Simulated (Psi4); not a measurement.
Psi4 was given this input:
```
memory 2 GB

molecule mol {
0 1
  O    -0.000000   -0.000000   -0.604951
  O     0.000000    0.000000    2.056835
}

set basis 6-311g**
set reference uhf
set stability_analysis follow
set scf_type pk

energy('scf')
print_variables()
```

Question: What does this run give for the total energy, number of basis functions, nuclear repulsion energy, dipole moment?

Answer: 
| Quantity | Value |
|---|---|
| total energy | -149.0451 Eh |
| number of basis functions | 36 |
| nuclear repulsion energy | 12.7235 Eh |
| dipole moment | 0.00 D |

This is singlet O2 with a strongly stretched bond. Despite `stability_analysis follow`, the run ended on a closed-shell solution (⟨S²⟩ = 0), not on the lowest UHF state: broken-symmetry solutions with unpaired electrons on each atom lie lower at this distance. The ground state of O2 is a triplet.
